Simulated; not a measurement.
Reactions of C₃H₇FGe (`C=C[CH2][GeH2][F]`).

Computed with an electronic-structure code on PBE0-D4/def2-TZVP structures; ΔE is electronic, products minus reactants. CBS: MP2 limit from def2 TZ/QZ plus the TZ coupled-cluster correction, frozen cores. This one scheme is used for every species. Functionals use def2-TZVPP. For Ge outer-core shells are correlated without core-valence functions, which leaves a few kJ/mol of doubt a bond. Scalar relativity is left out up to krypton. Each species was taken in one conformer, which may not be the lowest.

| reaction | CCSD(T)/CBS(def2) (kJ/mol) |
| --- | --- |
| `C=C[CH2][GeH2][F]` + `CC(O)F` → `O[CH](F)[GeH2][F]` + `C=CCC` | ? |
| `C=C[CH2][GeH2][F]` + H₂ → `[F][GeH3]` + `C=CC` | -21 |
| `C=C[CH2][GeH2][F]` + `BCSCF` → `BC[S][GeH2][F]` + `C=CCCF` | ? |
| `C=C[CH2][GeH2][F]` + H–F → `[F][GeH2][F]` + `C=CC` | -67 |
| `C=C[CH2][GeH2][F]` + `[NH2][GeH3]` → `[F][GeH2][NH][GeH3]` + `C=CC` | -40 |
| `C=C[CH2][GeH2][F]` + `CCN` → `C=CNCC` + `[CH3][GeH2][F]` | -2 |

Fill in the missing values. (An estimate is asked.)

The program gave: `C=C[CH2][GeH2][F]` + `CC(O)F` → `O[CH](F)[GeH2][F]` + `C=CCC`: +59.0 kJ/mol; `C=C[CH2][GeH2][F]` + `BCSCF` → `BC[S][GeH2][F]` + `C=CCCF`: -62.0 kJ/mol.

Largest T1 diagnostic: 0.012, for `[F][GeH2][F]`.

Wall-clock times of runs on species here: PBE0-D4/def2-TZVP vibrational analysis (13 runs), 0.15 s to 3.9 min each. They ran on 2 to 4 threads of various AMD EPYC, Arm Neoverse and Intel Xeon processors (where recorded), plus one NVIDIA H100 GPU for one of the runs. Some shared hosts and GPUs; development build.
